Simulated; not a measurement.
Results of a calculation; reference values are marked as such.
Cf V, 94 electrons, occupied as [Rn] 5f8. Level of theory: Dirac Kohn-Sham, PBE, spin-unpolarised, spherical densities, point nucleus; open shells are shared between the two j in proportion to 2j + 1 (a radial shooting solver on a logarithmic mesh with Libxc functionals). Some entries of the table are withheld. Estimate them.

orbital,occ.,eigenvalue (hartree),r(max) (bohr),<r> (bohr)
1s1/2,2,-4979.556,0.007182,0.01237
2s1/2,2,-954.3284,0.04389,0.05106
2p1/2,2,-921.6018,0.03074,0.04099
2p3/2,4,-727.8144,0.04050,0.05209
3s1/2,2,-246.9377,0.1244,0.1334
3p1/2,2,-232.1581,0.1147,0.1249
3p3/2,4,-186.7595,0.1340,0.1448
3d3/2,4,-164.1523,0.1025,0.1244
3d5/2,6,-155.3119,0.1075,0.1301
4s1/2,2,-66.44044,0.2760,0.2884
4p1/2,2,-59.67761,0.2716,0.2858
4p3/2,4,-47.46650,0.3081,0.3240
4d3/2,4,-36.95587,0.2949,0.3182
4d5/2,6,-34.76822,0.3050,0.3293
4f5/2,6,-20.92362,(1),0.3131
4f7/2,8,-20.32398,(2),0.3184
5s1/2,2,-16.46103,0.5641,0.5891
5p1/2,2,-13.71657,0.5770,0.6083
5p3/2,4,-10.60639,0.6501,0.6883
5d3/2,4,-6.62513,0.6906,0.7547
5d5/2,6,-6.16046,0.7135,0.7818
6s1/2,2,-3.66095,1.176,1.272
6p1/2,2,-2.81871,1.268,1.397
6p3/2,4,-2.27237,1.458,1.613
5f5/2,3.42857,-1.82259,0.8501,1.070
5f7/2,4.57143,-1.75456,0.8664,1.096
6d3/2,0,-1.30627,1.834,2.110
6d5/2,0,-1.25608,1.906,2.189
7s1/2,0,-1.22382,2.624,2.790
7p1/2,0,-0.99872,2.953,(3)
7p3/2,0,-0.88469,3.310,(4)

Answer. 
(1) 4f5/2 r(max) (bohr): 0.2556
(2) 4f7/2 r(max) (bohr): 0.2600
(3) 7p1/2 <r> (bohr): 3.135
(4) 7p3/2 <r> (bohr): 3.480

Time and hardware: the calculation behind this took 0.32 s on one thread (processor not recorded).
